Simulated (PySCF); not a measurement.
BH₂Cl, SMILES BCl. The structure is a stationary point at B3LYP-D3(BJ)/def2-TZVP.

TDA-B3LYP/def2-TZVPD in PySCF puts the lowest singlet excitations at 4.92, 7.32, 7.50, 7.55, 7.64, 8.17 eV and the lowest triplet (TDA) at 4.53 eV.

Q: What are the lowest singlet roots from PySCF 2.14.0 with EOM-CCSD/aug-cc-pVDZ? (Estimate from the structure and the level; the computed values follow.)

A: 5.32, 7.54, 7.91, 8.18, 8.22, 8.85 eV; triplets 5.02, 6.47, 7.70 eV. S1 differs by 0.40 eV (second minus first; roots are paired by order, and the bases may differ).
